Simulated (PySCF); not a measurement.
PySCF was given this input:
```python
from pyscf import gto, scf

mol = gto.Mole()
mol.atom = '''
    C     0.00000000   -0.00000000    0.00000000
    H    -0.02827582    1.06704109   -0.00728260
    H     0.93823542   -0.50900640    0.00748446
    H    -0.90995960   -0.55803469   -0.00020186
'''
mol.basis = '6-31g**'
mol.spin = 1
mol.verbose = 4
mol.build()

mf = scf.UHF(mol)
mf.kernel()
mf.analyze()
```

Problem. What does this run give for the HOMO energy, nuclear repulsion energy, <S^2>?

Solution. 
The HOMO energy is -10.42 eV and the nuclear repulsion energy is 9.7820 Eh. The <S^2> is 0.761.

These values belong to the state on which the SCF converged, which isn't shown to be the lowest.
